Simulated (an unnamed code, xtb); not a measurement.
One start relaxed at several levels (xtb for GFN2-xTB, else the unnamed code in def2-TZVP; the unnamed code runs restricted): SiCl(OH)3, start shape: square planar, trans Cl/O, O/O.

```xyz
8

Si     0.0222     0.2363    -0.0751
Cl    -0.0876     1.7665    -1.4796
O     -1.6191     0.5341     0.3776
H     -2.2801     0.0289    -0.1211
O      0.1134    -1.0353     1.0921
H     -0.1366    -1.9127     0.7628
O      1.6634    -0.0614    -0.5278
H      2.3244     0.4438    -0.0290
```
Charge 0, spin multiplicity 1.

Bonds are judged by distance (1.2 times the sum of covalent radii, 1.32 for bridging hydrogen, 1.5 where pieces are held stiffly; atoms across a flat four-ring of two O, N, S or halogen bridges, and doubly bridged s-block atoms, are not joined).

```
level     first stationary point  lowering from it (kcal/mol)          final structure  point group  Cl–Si bonds (Å)  O–Si bonds (Å)  O–H bonds (Å)  lowest mode (cm⁻¹)  rough cost (core-s, shared machine)
--------  ----------------------  ---------------------------  -----------------------  -----------  ---------------  --------------  -------------  ------------------  -----------------------------------
GFN2-xTB                 minimum                          0.0  same bonds, tetrahedral           C3            2.027           1.615          0.953                 170                                    -
PBE                      minimum                          0.0  same bonds, tetrahedral           C3            2.078           1.638          0.970                 128                                  400
PBE0                     minimum                          0.0  same bonds, tetrahedral           C3              ___             ___            ___                 ___                                  500
```

Question: Estimate the withheld PBE0 entries.

Answer: 
- PBE0, Cl–Si bonds (Å): 2.060
- PBE0, O–Si bonds (Å): 1.620
- PBE0, O–H bonds (Å): 0.958
- PBE0, lowest mode (cm⁻¹): 130
